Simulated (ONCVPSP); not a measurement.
**PBE ONCV dataset for Pu (Z = 94), scalar-relativistic all-electron reference.**

ONCVPSP 4.0.1 was run on this input:

```
# ATOM AND REFERENCE CONFIGURATION
# atsym  z   nc   nv     iexc    psfile
  Pu 94.00   15    2        4      upf
#
#   n    l    f
    1    0    2.00
    2    0    2.00
    2    1    6.00
    3    0    2.00
    3    1    6.00
    3    2   10.00
    4    0    2.00
    4    1    6.00
    4    2   10.00
    4    3   14.00
    5    0    2.00
    5    1    6.00
    5    2   10.00
    6    0    2.00
    6    1    6.00
    5    3    6.00
    7    0    0.50
#
# PSEUDOPOTENTIAL AND OPTIMIZATION
# lmax
    3
#
#   l,   rc,      ep,       ncon, nbas, qcut
    0    3.50    0.00    4    8    1.60
    1    3.40    0.19    4    8    2.20
    2    3.85    0.15    4    8    2.50
    3    1.10    0.00    4    8   11.30
#
# LOCAL POTENTIAL
# lloc, lpopt,  rc(5),   dvloc0
    4    5    0.95    0.00
#
# VANDERBILT-KLEINMAN-BYLANDER PROJECTORs
# l, nproj, debl
    0    2    3.60
    1    3    3.60
    2    2    3.40
    3    2    3.20
#
# MODEL CORE CHARGE
# icmod, fcfact, rcfact
    3    4.25    1.10
#
# LOG DERIVATIVE ANALYSIS
# epsh1, epsh2, depsh
   -2.00    5.00    0.02
#
# OUTPUT GRID
# rlmax, drl
    6.00    0.01
#
# TEST CONFIGURATIONS
# ncnf
    4
# nvcnf
#   n    l    f
    2
    5    3    6.00
    7    0    2.00
#
    2
    5    3    6.00
    7    0    1.00
#
    2
    5    3    6.00
    7    0    0.00
#
    3
    5    3    6.00
    7    0    0.00
    6    2    1.00
#
```

Command:

```bash
oncvpsp.x < Pu.dat > Pu.out
```

Resulting log (shortened: citation, most of the input echo, consistency checks and plot data are left out):

```
ONCVPSP  (Optimized Norm-Conservinng Vanderbilt PSeudopotential)
scalar-relativistic version 4.0.1

#   n    l    f        energy (Ha)
    1    0    2.00    -4.4988541E+03
    2    0    2.00    -8.4834995E+02
    2    1    6.00    -6.9874112E+02
    3    0    2.00    -2.1589307E+02
    3    1    6.00    -1.7461213E+02
    3    2   10.00    -1.4015669E+02
    4    0    2.00    -5.5922533E+01
    4    1    6.00    -4.2460368E+01
    4    2   10.00    -2.9375614E+01
    4    3   14.00    -1.5655040E+01
    5    0    2.00    -1.2747791E+01
    5    1    6.00    -8.5456977E+00
    5    2   10.00    -4.2458018E+00
    6    0    2.00    -2.1575362E+00
    6    1    6.00    -1.1784112E+00
    5    3    6.00    -4.2471763E-01
    7    0    0.50    -4.3018558E-01

Reference configufation results
  iterations    30
  all-electron total energy (Ha)   -2.95706276D+04

Begin loop to  construct optimized pseudo wave functions
and semi-local pseudopoentials for all angular momenta

   Wellstate for l =  0  n = 11
     eigenvalue =   3.1698
     asymptotic potential =   3.6698
     half-point radius =  5.7637

Calculating optimized projector #   1

 for l=   0

    Fraction of norm inside rc  0.493267
    Optimizing pswf for qcut=   1.60 a_B^-1,  ecut=   1.28 Ha
    Residual kinetic energy error=  6.80D-03 Ha

    Energy error per electron        Cutoff
         Ha          eV             Ha
         0.01000     0.27211        1.14
         0.00100     0.02721        5.96
         0.00010     0.00272       13.07
         0.00001     0.00027       15.58

Calculating optimized projector #   2

 for l=   0

    Fraction of norm inside rc  0.141233
    Optimizing pswf for qcut=   1.60 a_B^-1,  ecut=   1.28 Ha
    Residual kinetic energy error=  8.18D-01 Ha

    Energy error per electron        Cutoff
         Ha          eV             Ha
         0.01000     0.27211       12.08
         0.00100     0.02721       18.84
         0.00010     0.00272       22.08
         0.00001     0.00027       30.89

WARNING wellstate: moderately localized bound state found for n= 7 l=  1
WARNING scattering state with energy  0.05000000
WARNING will be used for the first projector

   Wellstate for l =  1  n =  8
     eigenvalue =   0.0500
     asymptotic potential =   0.5500
     half-point radius =  9.0916

   Wellstate for l =  1  n = 11
     eigenvalue =   3.6500
     asymptotic potential =   4.1500
     half-point radius =  5.6781

   Wellstate for l =  1  n = 13
     eigenvalue =   7.2500
     asymptotic potential =   7.7500
     half-point radius =  5.5007

Calculating optimized projector #   1

 for l=   1

    Fraction of norm inside rc  0.168872
    Optimizing pswf for qcut=   2.20 a_B^-1,  ecut=   2.42 Ha
    Residual kinetic energy error=  3.07D-04 Ha

    Energy error per electron        Cutoff
         Ha          eV             Ha
         0.01000     0.27211        1.22
         0.00100     0.02721        1.93
         0.00010     0.00272       11.03
         0.00001     0.00027       18.04

Calculating optimized projector #   2

 for l=   1

    Fraction of norm inside rc  0.144957
    Optimizing pswf for qcut=   2.20 a_B^-1,  ecut=   2.42 Ha
    Residual kinetic energy error=  5.98D-01 Ha

    Energy error per electron        Cutoff
         Ha          eV             Ha
         0.01000     0.27211       10.94
         0.00100     0.02721       21.44
         0.00010     0.00272       24.42
         0.00001     0.00027       30.00

Calculating optimized projector #   3

 for l=   1

    Fraction of norm inside rc  0.112041
    Optimizing pswf for qcut=   2.20 a_B^-1,  ecut=   2.42 Ha
    Residual kinetic energy error=  1.16D+00 Ha

    Energy error per electron        Cutoff
         Ha          eV             Ha
         0.01000     0.27211       13.58
         0.00100     0.02721       19.75
         0.00010     0.00272       25.78
         0.00001     0.00027       32.05

WARNING wellstate: localized bound state found for n= 6 l= 2
WARNING this state with energy -0.36332024
WARNING will be used for the first projector

   Wellstate for l =  2  n = 11
     eigenvalue =   3.0367
     asymptotic potential =   3.5367
     half-point radius =  6.6782

Calculating optimized projector #   1

 for l=   2

    Fraction of norm inside rc  0.812332
    Optimizing pswf for qcut=   2.51 a_B^-1,  ecut=   3.14 Ha
    Residual kinetic energy error=  3.50D-03 Ha

    Energy error per electron        Cutoff
         Ha          eV             Ha
         0.01000     0.27211        2.67
         0.00100     0.02721        5.75
         0.00010     0.00272       15.07
         0.00001     0.00027       17.67

Calculating optimized projector #   2

 for l=   2

    Fraction of norm inside rc  0.169288
    Optimizing pswf for qcut=   2.51 a_B^-1,  ecut=   3.14 Ha
    Residual kinetic energy error=  7.71D-02 Ha

    Energy error per electron        Cutoff
         Ha          eV             Ha
         0.01000     0.27211       11.63
         0.00100     0.02721       20.41
         0.00010     0.00272       26.21
         0.00001     0.00027       40.05

   Wellstate for l =  3  n =  7
     eigenvalue =   2.7753
     asymptotic potential =   3.2753
     half-point radius =  2.9411

Calculating optimized projector #   1

 for l=   3

    Fraction of norm inside rc  0.395695
    Optimizing pswf for qcut=  11.28 a_B^-1,  ecut=  63.64 Ha
    Residual kinetic energy error=  5.95D-04 Ha

    Energy error per electron        Cutoff
         Ha          eV             Ha
         0.01000     0.27211       49.93
         0.00100     0.02721       60.86
         0.00010     0.00272      160.67
         0.00001     0.00027      223.87

Calculating optimized projector #   2

 for l=   3

    Fraction of norm inside rc  0.056552
    Optimizing pswf for qcut=  11.28 a_B^-1,  ecut=  63.64 Ha
    Residual kinetic energy error=  4.99D-04 Ha

    Energy error per electron        Cutoff
         Ha          eV             Ha
         0.01000     0.27211       47.27
         0.00100     0.02721       60.23
         0.00010     0.00272       87.66
         0.00001     0.00027      172.74

Construct Vanderbilt / Kleinmman-Bylander projectors

B matrix Hermiticity error, ll=   0
   1   2   -1.0702E-04

  Orthonormal projector coefficients  1.8457E+01  1.4475E+00

B matrix Hermiticity error, ll=   1
   1   2    8.2484E-05
   1   3    2.0029E-04
   2   3   -1.5133E-04

  Orthonormal projector coefficients  1.4570E+01  3.7572E+00  8.1727E-01

B matrix Hermiticity error, ll=   2
   1   2    1.4125E-04

  Orthonormal projector coefficients  5.9680E+00  2.4651E+00

B matrix Hermiticity error, ll=   3
   1   2   -5.2882E-04

  Orthonormal projector coefficients  1.6360E+01  2.4472E+00

Model core correction analysis
  based on d2Exc/dn_idn_j

d2excae - all-electron derivatives

   -1.463688D-02   -4.122955D-03
   -4.123628D-03   -3.326729D-02

d2excps - pseudofunction derivatives with no core correction

   -4.125637D-02   -7.170121D-03
   -7.160960D-03   -5.365771D-02

rms 2nd derivative error    1.690323E-02

rmatch, rhocmatch    3.0589    0.0508

Teter function model core charge with specified parameters

d2excps - pseudofunction derivatives with core correction

   -3.972463D-02   -6.452499D-03
   -6.448232D-03   -4.845207D-02

rms 2nd derivative error    1.475469E-02

Pseudoatom total energy  -14.721859

Diagnostic tests using Vanderbilt-Kleinman-Bylander pseudopotentials
  1 or more projectors used as specified by nproj input data

   l    rcore       rmatch      e in        delta e   norm test  slope test

   0   3.5100957   3.6166699  -0.4301856  -0.0000004   1.0000162   1.0000224
   0   3.5100957   3.6166699   3.1698144   0.0000041   1.0001765   1.0001765

   1   3.4066621   3.5100957   0.0500000   0.0000017   1.0000121   1.0000121
   1   3.4066621   3.5100957   3.6500000   0.0000140   0.9999261   0.9999261
   1   3.4066621   3.5100957   7.2500000   0.0001228   1.0001551   1.0001551

   2   3.8626615   3.9799403  -0.3633202  -0.0000005   0.9999053   0.9999068
run_diag: lschvkbbe ERROR   2   5   2  60  3.03667975E+00  3.39034772E+00
   2   3.8626615   3.9799403   3.0366797   0.3536680  11.0902292   1.3326524

   3   1.1063911   1.1399836  -0.4247176   0.0001907   1.0002683   1.0005284
   3   1.1063911   1.1399836   2.7752824   0.0003084   1.0005903   1.0005903

 Testing for bound ghosts
   n   l    E NL Schr. Eq   E Basis Diag.   E Cutoff

       0                      -16.209656     21.20  WARNING - GHOST(-)
       0                       -2.009021     21.20  WARNING - GHOST(-)
   1   0       -0.430186       -0.430110     21.20

       1                       -9.047315     33.97  WARNING - GHOST(-)
       1                       -0.272292     33.97  WARNING - GHOST(-)
       1                       -0.027884     33.97  WARNING - GHOST(-)

       2                       -3.752401     23.14  WARNING - GHOST(-)
   3   2       -0.363321       -0.363305     23.14

   4   3       -0.424527       -0.395516    316.66

 Testing for highly-localized positive-energy ghosts
       l    <radius>/rc     E Basis Diag.   E Cutoff

       0        0.587322        3.657210     21.20  WARNING - GHOST(+)

       1        0.396286        3.972405     33.97  WARNING - GHOST(+)

       2        0.943883        4.680452     23.14  WARNING - GHOST(+)

Test configuration 0

   n   l     f        eae           eps        diff
   1   0  2.0000-4498.85412820
   2   0  2.0000 -848.34995302
   2   1  6.0000 -698.74112252
   3   0  2.0000 -215.89307010
   3   1  6.0000 -174.61213243
   3   2 10.0000 -140.15669436
   4   0  2.0000  -55.92253256
   4   1  6.0000  -42.46036765
   4   2 10.0000  -29.37561426
   4   3 14.0000  -15.65504029
   5   0  2.0000  -12.74779056
   5   1  6.0000   -8.54569772
   5   2 10.0000   -4.24580184
   6   0  2.0000   -2.15753616
   6   1  6.0000   -1.17841117
   5   3  6.0000   -0.42471763   -0.42452693    1.91D-04
   7   0  0.5000   -0.43018558   -0.43018597   -3.91D-07

    Total energies and differences
      AE_ref= -2.95706276D+04  AE_tst= -2.95706276D+04  dif=  0.00D+00
      PS_ref= -1.47218585D+01  PS_tst= -1.47218585D+01  dif=  3.02D-14
      PSP excitation error= -3.02D-14

Test configuration 1

   n   l     f        eae           eps        diff
   1   0  2.0000-4498.50086023
   2   0  2.0000 -847.99848020
   2   1  6.0000 -698.38958404
   3   0  2.0000 -215.54320970
   3   1  6.0000 -174.26227361
   3   2 10.0000 -139.80677946
   4   0  2.0000  -55.57243803
   4   1  6.0000  -42.11024041
   4   2 10.0000  -29.02550677
   4   3 14.0000  -15.30510162
   5   0  2.0000  -12.39759996
   5   1  6.0000   -8.19513492
   5   2 10.0000   -3.89444682
   6   0  2.0000   -1.80126021
   6   1  6.0000   -0.82249646
   5   3  6.0000   -0.07247926   -0.07256286   -8.36D-05
   7   0  2.0000   -0.14156597   -0.14643434   -4.87D-03

    Total energies and differences
      AE_ref= -2.95706276D+04  AE_tst= -2.95710494D+04  dif= -4.22D-01
      PS_ref= -1.47218585D+01  PS_tst= -1.51500138D+01  dif= -4.28D-01
      PSP excitation error=  6.40D-03

Test configuration 2

   n   l     f        eae           eps        diff
   1   0  2.0000-4498.72665127
   2   0  2.0000 -848.22317942
   2   1  6.0000 -698.61432638
   3   0  2.0000 -215.76691141
   3   1  6.0000 -174.48597504
   3   2 10.0000 -140.03051550
   4   0  2.0000  -55.79629313
   4   1  6.0000  -42.33411822
   4   2 10.0000  -29.24937385
   4   3 14.0000  -15.52886359
   5   0  2.0000  -12.62154630
   5   1  6.0000   -8.41932795
   5   2 10.0000   -4.11916589
   6   0  2.0000   -2.02932228
   6   1  6.0000   -1.05081741
   5   3  6.0000   -0.29809172   -0.29864164   -5.50D-04
   7   0  1.0000   -0.32805186   -0.33203577   -3.98D-03

    Total energies and differences
      AE_ref= -2.95706276D+04  AE_tst= -2.95708168D+04  dif= -1.89D-01
      PS_ref= -1.47218585D+01  PS_tst= -1.49122883D+01  dif= -1.90D-01
      PSP excitation error=  1.26D-03

Test configuration 3

   n   l     f        eae           eps        diff
   1   0  2.0000-4498.98992567
   2   0  2.0000 -848.48494172
   2   1  6.0000 -698.87613484
   3   0  2.0000 -216.02736549
   3   1  6.0000 -174.74642569
   3   2 10.0000 -140.29101199
   4   0  2.0000  -56.05690746
   4   1  6.0000  -42.59475092
   4   2 10.0000  -29.50998567
   4   3 14.0000  -15.78934071
   5   0  2.0000  -12.88213240
   5   1  6.0000   -8.68016265
   5   2 10.0000   -4.38052676
   6   0  2.0000   -2.29366291
   6   1  6.0000   -1.31333919
   5   3  6.0000   -0.55909004   -0.55748628    1.60D-03

    Total energies and differences
      AE_ref= -2.95706276D+04  AE_tst= -2.95703861D+04  dif=  2.42D-01
      PS_ref= -1.47218585D+01  PS_tst= -1.44815518D+01  dif=  2.40D-01
      PSP excitation error=  1.22D-03

Test configuration 4

   n   l     f        eae           eps        diff
   1   0  2.0000-4498.69194749
   2   0  2.0000 -848.18698640
   2   1  6.0000 -698.57810994
   3   0  2.0000 -215.73163551
   3   1  6.0000 -174.45070956
   3   2 10.0000 -139.99506224
   4   0  2.0000  -55.76104095
   4   1  6.0000  -42.29882196
   4   2 10.0000  -29.21402693
   4   3 14.0000  -15.49361722
   5   0  2.0000  -12.58595240
   5   1  6.0000   -8.38339258
   5   2 10.0000   -4.08224118
   6   0  2.0000   -1.98912840
   6   1  6.0000   -1.01345170
   5   3  6.0000   -0.26069751   -0.25913470    1.56D-03
   6   2  1.0000   -0.22556022   -0.22942169   -3.86D-03

    Total energies and differences
      AE_ref= -2.95706276D+04  AE_tst= -2.95707360D+04  dif= -1.08D-01
      PS_ref= -1.47218585D+01  PS_tst= -1.48326838D+01  dif= -1.11D-01
      PSP excitation error=  2.45D-03
```

Note: ghosts flagged at negative energy: s at -441.1 eV, s at -54.7 eV, p at -246.2 eV, d at -102.1 eV (a further GHOST(-) flag falls on a real empty level of the atom); GHOST(+) flagged for s at 99.5 eV, p at 108.1 eV, d at 127.4 eV. A true bound ghost makes a file unfit for plane-wave use.

The run took about 7.1 s on one core of a shared server CPU.
